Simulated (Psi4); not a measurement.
Someone meant to run Psi4 with MP2/STO-3G on vinyl fluoride (C2H3F), singlet, geometry from GFN2-xTB.

The Psi4 input:
```
memory 2 GB

molecule mol {
0 1
C    -0.00023788    0.43449972    0.00081824
C     1.18088301   -0.14251782   -0.00743430
C     1.18088301   -0.14251782   -0.00743430
F    -1.13849945   -0.27602062    0.00639030
H    -0.19582915    1.49728660    0.00400312
H     1.28183807   -1.21329030   -0.01005988
H     2.07661539    0.44829788   -0.01175956
}

set basis sto-3g
set reference rhf

energy('mp2')
print_variables()
```

It wrote (shortened):

```
Traceback (most recent call last):
  File "psi4", line 375, in <module>
  File "<string>", line 15, in <module>
  File "site-packages/psi4/driver/molutil.py", line 285, in geometry
  File "site-packages/qcelemental/molparse/from_string.py", line 277, in from_string
  File "site-packages/qcelemental/molparse/from_arrays.py", line 97, in from_input_arrays
  File "site-packages/qcelemental/molparse/from_arrays.py", line 352, in from_arrays
  File "site-packages/qcelemental/molparse/from_arrays.py", line 612, in validate_and_fill_geometry

qcelemental.exceptions.ValidationError: Following atoms are too close: [(1, np.int64(2), np.float64(0.0))]

Printing out the relevant lines from the Psithon --> Python processed input file:
    from psi4.driver.wrapper_database import database, db, DB_RGT, DB_RXN
    from psi4.driver.wrapper_autofrag import auto_fragments
    psi4_io = core.IOManager.shared_object()
    core.set_memory_bytes(2000000000)

--> mol = geometry("""
    0 1
    C    -0.00023788    0.43449972    0.00081824
    C     1.18088301   -0.14251782   -0.00743430
    C     1.18088301   -0.14251782   -0.00743430
    F    -1.13849945   -0.27602062    0.00639030

!---------------------------------------------------------------------!
!                                                                     !
!  Following atoms are too close: [(1, np.int64(2), np.float64(0.0))] !
!                                                                     !
!---------------------------------------------------------------------!
```

Question: Why isn't this the intended calculation, and what should change?

Answer: The line of atom 2 was pasted twice. The program stops before any SCF cycle: `qcelemental.exceptions.ValidationError: Following atoms are too close: [(1, np.int64(2), np.float64(0.0))]`. Mend: delete the second copy.
```diff
 0 1
-C    -0.00023788    0.43449972    0.00081824
-C     1.18088301   -0.14251782   -0.00743430
-C     1.18088301   -0.14251782   -0.00743430
-F    -1.13849945   -0.27602062    0.00639030
-H    -0.19582915    1.49728660    0.00400312
-H     1.28183807   -1.21329030   -0.01005988
-H     2.07661539    0.44829788   -0.01175956
+  C    -0.000238    0.434500    0.000818
+  C     1.180883   -0.142518   -0.007434
+  F    -1.138499   -0.276021    0.006390
+  H    -0.195829    1.497287    0.004003
+  H     1.281838   -1.213290   -0.010060
+  H     2.076615    0.448298   -0.011760
 }
```
The mended run converges to -174.66593 Eh.
